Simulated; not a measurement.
Bond length: PBE against B3LYP (VWN5) for 6 species with C–O bonds (Å; each level at its own relaxed geometries; where no basis is named, def2-SVP; DFT functionals carry a dispersion term only where D3 is named).

```csv
species,quantity,PBE,B3LYP (VWN5),PBE − B3LYP (VWN5)
"[Ge(OMe)3]+, singlet",mean C–O bond,1.460,1.458,+0.002
"Si(Me)(OEt)2H, singlet",mean C–O bond,1.424,1.418,+0.006
"Si(OMe)4, singlet",mean C–O bond,1.417,1.412,+0.005
"Si(Ph)(OMe)3, singlet",mean C–O bond,1.416,1.411,+0.005
"Si(Me)2(OMe)2, singlet",mean C–O bond,1.413,1.408,+0.005
"Si(Me)(OMe)3, singlet",mean C–O bond,1.414,1.409,+0.005
```

Over these rows PBE lies above B3LYP (VWN5) in 6 and below it in 0. Mean signed difference +0.005 Å (median +0.005), mean absolute 0.005 Å. Range: +0.002 ([Ge(OMe)3]+, singlet) to +0.006 (Si(Me)(OEt)2H, singlet); nearest: [Ge(OMe)3]+, singlet.

B3LYP (VWN5) is itself an approximate functional, so these are differences between two approximations. How the rows were picked: each rests on the lowest structure that B3LYP (VWN5) found for a species, here main-group singlets alone whose bonds of this kind lie within 0.06 Å of each other, and only if it has the bonds drawn (isomer and cluster sets apart). 6 such values of this class stand on points that pass the checks (modes over 15 cm⁻¹, clear bonding, no singlet with degenerate open orbitals and, where defined, T1 under 0.022 for singlets or 0.03 for open shells and <S²> within 0.1 of the pure value); species with a large T1 in CCSD(T) are not taken. For 6 of them PBE reaches like points (same bonds, angles within 12°, torsions within 30°, angle sums at three-coordinate atoms within 8°) that pass too. All of them are shown. Differences are taken before rounding.
